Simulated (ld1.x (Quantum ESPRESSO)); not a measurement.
## At (Z = 85): excitation energies, all-electron against ultrasoft

| Property | Result |
| --- | --- |
| Element | astatine (At) |
| Generator | ld1.x (Quantum ESPRESSO) 7.5 |
| Type | ultrasoft |
| Functional | PBE |
| Relativity | fully relativistic |
| Frozen core | [Xe] 4f14 |
| Valence charge | 17 |
| Reference configuration | 5d10 6s2 6p5 |
| Partial waves | 6s (bound): rcut 1.50, rcutus 1.90 bohr; 6s channel at 1 Ry: rcut 1.50, rcutus 1.90 bohr; 6p (bound): rcut 1.60, rcutus 2.00 bohr; 6p channel at 3.55 Ry: rcut 1.60, rcutus 2.00 bohr; 5d (bound): rcut 1.05, rcutus 1.40 bohr; 5d channel at 0.25 Ry: rcut 1.05, rcutus 1.40 bohr |
| Local potential | all-electron potential smoothed inside 1.90 bohr (lloc = -1) |
| Core correction | a·sin(br)/r model core, default radius (core density twice the valence density) |
| Augmentation charge | PSQ, inside the norm-conserving radii |

Open shells are filled in proportion to 2j + 1 (rel_dist='average').

Energies are relative to the spin-unpolarised reference configuration 5d10 6s2 6p5; without spin polarisation the order of configurations can differ from experiment.

```tsv
valence configuration	charge	ΔE all-electron (eV)	error AE − PS (meV)
5d10 6s2 6p4	+1	10.698	-1.1
5d10 6s2 6p3	+2	29.632	-10
5d10 6s2 6p2	+3	57.525	-46
5d10 6s1 6p6	0	12.510	-2.2
5d9 6s2 6p5	+1	46.101	-0.8
```

What are ΔE and the potential's error for 5d10 6s2 6p5.3?

ΔE = -1.741 eV all-electron; the error (AE − PS) is +0.1 meV.

What are ΔE and the potential's error for 5d10 6s1 6p5?

ΔE = 23.879 eV all-electron; the error (AE − PS) is -4.1 meV.

Run time: the run behind this took 2.2 s on one thread (processor not recorded).
